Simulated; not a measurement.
Results of a calculation; reference values are marked as such.
Ionisation ladder of protactinium, from Pa XLV to Pa LXVI. Each ion is in the ground configuration listed by NIST, and IE = E(next ion) - E(this ion). Code: a radial shooting solver on a logarithmic mesh with Libxc functionals. Model: scalar-relativistic Kohn-Sham, r2SCAN, spin-polarised, spherical densities, finite nucleus; open shells are filled with parallel spins first (spin-orbit coupling, left out, can overturn this in heavy ions); meta-GGA in the generalised Kohn-Sham scheme; Fermi nuclear charge, rms radius 5.6995 fm.

species        configuration  E (hartree)  IE, Delta-SCF (eV)  -e(HOMO) (eV)     HOMO  <r> HOMO (bohr)  IE, NIST (eV)       kind  error (eV)
Pa XLV         [Kr] 4d10 4f1  -25975.8397              2119.8         2084.0    4f up            0.303           2130     theory       -10.2
Pa XLVI            [Kr] 4d10  -25897.9384              2508.9         2476.9       4d            0.324           2483     theory       +25.9
Pa XLVII            [Kr] 4d9  -25805.7370              2577.1         2544.9  4d down            0.322           2550     theory       +27.1
Pa XLVIII           [Kr] 4d8  -25711.0319              2645.4         2613.1  4d down            0.320           2620     theory       +25.4
Pa XLIX             [Kr] 4d7  -25613.8153              2713.9         2681.6  4d down            0.318           2696     theory       +17.9
Pa L                [Kr] 4d6  -25514.0816              2782.5         2750.1  4d down            0.317           2766     theory       +16.5
Pa LI               [Kr] 4d5  -25411.8265              2876.7         2843.1    4d up            0.314           2837     theory       +39.7
Pa LII              [Kr] 4d4  -25306.1097              2948.0         2914.3    4d up            0.313           2968     theory       -20.0
Pa LIII             [Kr] 4d3  -25197.7735              3019.5         2985.7    4d up            0.311           3040     theory       -20.5
Pa LIV              [Kr] 4d2  -25086.8103              3091.1         3057.2    4d up            0.309           3119     theory       -27.9
Pa LV               [Kr] 4d1  -24973.2150              3162.8         3128.9    4d up            0.308           3193     theory       -30.2
Pa LVI                  [Kr]  -24856.9833              3571.0         3538.3       4p            0.309           3488     theory       +83.0
Pa LVII    [Ar] 3d10 4s2 4p5  -24725.7502              3640.9         3608.9  4p down            0.308           3558     theory       +82.9
Pa LVIII   [Ar] 3d10 4s2 4p4  -24591.9497              3708.6         3677.8  4p down            0.307           3637     theory       +71.6
Pa LIX     [Ar] 3d10 4s2 4p3  -24455.6599              3805.4         3772.0    4p up            0.305           3709     theory       +96.4
Pa LX      [Ar] 3d10 4s2 4p2  -24315.8124              3876.7         3843.9    4p up            0.304           4077     theory      -200.3
Pa LXI     [Ar] 3d10 4s2 4p1  -24173.3471              3945.7         3914.1    4p up            0.303           4161     theory      -215.3
Pa LXII        [Ar] 3d10 4s2  -24028.3443              4384.9         4356.3       4s            0.290           4370     theory       +14.9
Pa LXIII       [Ar] 3d10 4s1  -23867.2019              4468.2         4439.4    4s up            0.289           4454  semi-emp.       +14.2
Pa LXIV            [Ar] 3d10  -23702.9983              7266.1         7189.0       3d            0.135           7181     theory       +85.1
Pa LXV              [Ar] 3d9  -23435.9743              7430.3         7352.9  3d down            0.135           7341     theory       +89.3
Pa LXVI             [Ar] 3d8  -23162.9148              7595.1         7517.5  3d down            0.134           7510     theory       +85.1

Reference values: NIST Atomic Spectra Database (exp. = measured, semi-emp. = semi-empirical, theory = theoretical value adopted there). The ionisation energy per charge of the ion left behind rises most, in proportion, at Pa LXIV ([Ar] 3d10), from 70.924 to 113.53 eV. Open shells are spherical and high-spin; term and fine-structure splittings are not resolved. Spin-orbit splitting is averaged out at the scalar-relativistic level.

Run times: 23 timed runs behind this took 0.13 to 0.18 s of wall time each (median 0.16 s), on one thread (processor not recorded).
